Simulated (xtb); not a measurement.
xtb input (GFN1-xTB):

```bash
xtb mol.xyz --gfn 1 --sp --chrg 1 --uhf 1
```
mol.xyz:
```
3

Zn     0.00000000     0.00000000     0.00000000
I     -0.00000000    -0.00000000    -2.45913214
I      0.00000000     0.00000000     2.45913214
```

Output:

```
           -------------------------------------------------
          |                Calculation Setup                |
           -------------------------------------------------

           -------------------------------------------------
          |                 G F N 1 - x T B                 |
           -------------------------------------------------

        Reference                      10.1021/acs.jctc.7b00118
      * Hamiltonian:
        H0-scaling (s, p, d)           1.850000    2.250000    2.000000
        zeta-weighting                 0.000000
      * Dispersion:
        s8                             2.400000
        a1                             0.630000
        a2                             5.000000
        s9                             0.000000
      * Repulsion:
        kExp                           1.500000
        rExp                           1.000000
      * Coulomb:
        alpha                          2.000000
        third order                    atomic
        anisotropic                    false
      * Halogen bond correction:
        rad-scale                      1.300000
        damping                        0.440000

          ...................................................
          :                      SETUP                      :
          :.................................................:
          :  # basis functions                  24          :
          :  # atomic orbitals                  22          :
          :  # shells                            8          :
          :  # electrons                        15          :
          :  # halogen bonds                     0          :
          :  max. iterations                   250          :
          :  Hamiltonian                  GFN1-xTB          :
          :  restarted?                      false          :
          :  GBSA solvation                  false          :
          :  PC potential                    false          :
          :  electronic temp.          300.0000000     K    :
          :  accuracy                    1.0000000          :
          :  -> integral cutoff          0.2500000E+02      :
          :  -> integral neglect         0.1000000E-07      :
          :  -> SCF convergence          0.1000000E-05 Eh   :
          :  -> wf. convergence          0.2000000E-04 e    :
          :  Broyden damping             0.4000000          :
          :  net charge                          1          :
          :  unpaired electrons                  1          :
          ...................................................

 iter      E             dE          RMSdq      gap      omega  full diag
   1     -8.3008518 -0.830085E+01  0.494E+00    5.08       0.0  T
   2     -8.3024487 -0.159691E-02  0.293E+00    5.27       1.0  T
   3     -8.3012563  0.119246E-02  0.860E-01    5.09       1.0  T
   4     -8.3028642 -0.160790E-02  0.675E-03    5.21       8.5  T
   5     -8.3028643 -0.158700E-06  0.111E-04    5.21     522.4  T
   6     -8.3028643  0.456897E-10  0.174E-04    5.21     330.9  T

   *** convergence criteria satisfied after 6 iterations ***

         #    Occupation            Energy/Eh            Energy/eV
      -------------------------------------------------------------
         1        2.0000           -1.1149142             -30.3384
         2        2.0000           -1.1137064             -30.3055
         3        2.0000           -0.7213864             -19.6299
         4        2.0000           -0.6708530             -18.2548
         5        2.0000           -0.6708530             -18.2548
         6        2.0000           -0.6643547             -18.0780
         7        1.5000           -0.6549353             -17.8217
         8        1.5000           -0.6549353             -17.8217 (HOMO)
         9                         -0.4636491             -12.6165 (LUMO)
        10                         -0.3678661             -10.0101
        11                         -0.3678661             -10.0101
        12                         -0.2958238              -8.0498
        13                         -0.2958238              -8.0498
       ...                                ...                  ...
        22                          0.4035954              10.9824
      -------------------------------------------------------------
                  HL-Gap            0.1912862 Eh            5.2052 eV
             Fermi-level           -0.6071137 Eh          -16.5204 eV

 SCC (total)                   0 d,  0 h,  0 min,  0.003 sec
 SCC setup                      ...        0 min,  0.000 sec (  2.124%)
 Dispersion                     ...        0 min,  0.000 sec (  1.602%)
 classical contributions        ...        0 min,  0.000 sec (  0.531%)
 integral evaluation            ...        0 min,  0.001 sec ( 30.484%)
 iterations                     ...        0 min,  0.001 sec ( 26.567%)
 molecular gradient             ...        0 min,  0.001 sec ( 34.832%)
 printout                       ...        0 min,  0.000 sec (  3.278%)

         :::::::::::::::::::::::::::::::::::::::::::::::::::::
         ::                     SUMMARY                     ::
         :::::::::::::::::::::::::::::::::::::::::::::::::::::
         :: total energy              -8.283383316644 Eh    ::
         :: gradient norm              0.007503547997 Eh/a0 ::
         :: HOMO-LUMO gap              5.205161321638 eV    ::
         ::.................................................::
         :: SCC energy                -8.302864341614 Eh    ::
         :: -> electrostatic           0.111604013677 Eh    ::
         :: repulsion energy           0.020720121585 Eh    ::
         :: dispersion energy         -0.001239096615 Eh    ::
         :: halogen bond corr.         0.000000000000 Eh    ::
         :: add. restraining           0.000000000000 Eh    ::
         :: total charge               1.000000000000 e     ::
         :::::::::::::::::::::::::::::::::::::::::::::::::::::

           -------------------------------------------------
          |                Property Printout                |
           -------------------------------------------------

    * Orbital Energies and Occupations

         #    Occupation            Energy/Eh            Energy/eV
      -------------------------------------------------------------
         1        2.0000           -1.1149142             -30.3384
         2        2.0000           -1.1137064             -30.3055
         3        2.0000           -0.7213864             -19.6299
         4        2.0000           -0.6708530             -18.2548
         5        2.0000           -0.6708530             -18.2548
         6        2.0000           -0.6643547             -18.0780
         7        1.5000           -0.6549353             -17.8217
         8        1.5000           -0.6549353             -17.8217 (HOMO)
         9                         -0.4636491             -12.6165 (LUMO)
        10                         -0.3678661             -10.0101
        11                         -0.3678661             -10.0101
        12                         -0.2958238              -8.0498
        13                         -0.2958238              -8.0498
        14                         -0.2953523              -8.0369
        15                         -0.2953523              -8.0369
        16                         -0.2932840              -7.9807
        17                         -0.2932840              -7.9807
        18                         -0.2890646              -7.8658
        19                         -0.1214100              -3.3037
       ...                                ...                  ...
        22                          0.4035954              10.9824
Note: The following floating-point exceptions are signalling: IEEE_DENORMAL
normal termination of xtb
      -------------------------------------------------------------
                  HL-Gap            0.1912862 Eh            5.2052 eV
             Fermi-level           -0.6071137 Eh          -16.5204 eV

  Mulliken/CM5 charges         n(s)   n(p)   n(d)
     1Zn    0.53782  0.59429   0.856  0.606  0.000
     2I     0.23109  0.20286   2.005  4.774 -0.010
     3I     0.23109  0.20286   2.005  4.774 -0.010

Wiberg/Mayer (AO) data.
largest (>0.10) Wiberg bond orders for each atom

 ---------------------------------------------------------------------------
     #   Z sym  total        # sym  WBO       # sym  WBO       # sym  WBO
 ---------------------------------------------------------------------------
     1  30 Zn   2.063 --     3 I    1.032     2 I    1.032
     2  53 I    1.311 --     1 Zn   1.032     3 I    0.279
     3  53 I    1.311 --     1 Zn   1.032     2 I    0.279
 ---------------------------------------------------------------------------

Topologies differ in total number of bonds
Writing topology from bond orders to xtbtopo.mol

 dipole moment from electron density (au)
     X       Y       Z
  -0.0000  -0.0000  -0.0000  total (Debye):    0.000

           -------------------------------------------------
          | TOTAL ENERGY               -8.283383316644 Eh   |
          | GRADIENT NORM               0.007503547997 Eh/α |
          | HOMO-LUMO GAP               5.205161321638 eV   |
           -------------------------------------------------

------------------------------------------------------------------------
------------------------------------------------------------------------
 total:
 SCF:
```
